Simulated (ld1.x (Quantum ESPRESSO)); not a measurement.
An odd input for ld1.x (Quantum ESPRESSO) 7.5 (neptunium (Np))

Command:

```bash
ld1.x < Np.in > Np.out
```

Input:

```
&input
   title='Np', zed=93., rel=1, dft='REVPBE', iswitch=3,
   config='[Rn] 5f5 6d0 7s2 7p0',
   nld=4, rlderiv=3.10, eminld=-5.0, emaxld=5.0, deld=0.02
 /
 &inputp
   pseudotype=3, tm=.true., lloc=-1, rcloc=2.45,
   nlcc=.true., rcore=0.70,
   which_augfun='PSQ', rmatch_augfun=1.10,
   file_pseudopw='Np.UPF', file_wfcaegen='ae.wfc', file_wfcncgen='nc.wfc', file_beta='beta', file_chi='chi', file_wfcusgen='us.wfc'
 /
8
6S  1  0   2.00   0.00  2.10  2.35  0.0
7S  2  0   2.00   0.30  2.10  2.35  0.0
6P  2  1   6.00   0.00  2.35  2.85  0.0
7P  3  1   0.00   0.00  2.35  2.85  0.0
6D  3  2   0.00   0.00  2.10  2.85  0.0
6D  3  2   0.00   0.45  2.10  2.85  0.0
5F  4  3   5.00   0.00  1.00  1.15  0.0
5F  4  3   0.00   0.80  1.00  1.15  0.0
 &test
   configts(1)='5f5 6s2 6p6 6d0 7s2 7p0'
 /
```

This is an input that runs to its end, with one change: an energy typed for the occupied state 7S. The unchanged file is no sound one. The ghost test of this file was not conclusive. Its overlap operator is not positive definite.

Problem. How does the run end?

Solution. The program refuses the input: "ld1_readin: unbound states must be empty".

```
Program LD1 v.7.5

 %%%%%%%%%%%%%%%%%%%%%%%%%%%%%%%%%%%%%%%%%%%%%%%%%%%%%%%%%%%%%%%%%%%%%%%%%%%%%%
     Error in routine ld1_readin (1):
     unbound states must be empty
 %%%%%%%%%%%%%%%%%%%%%%%%%%%%%%%%%%%%%%%%%%%%%%%%%%%%%%%%%%%%%%%%%%%%%%%%%%%%%%

     stopping ...
```
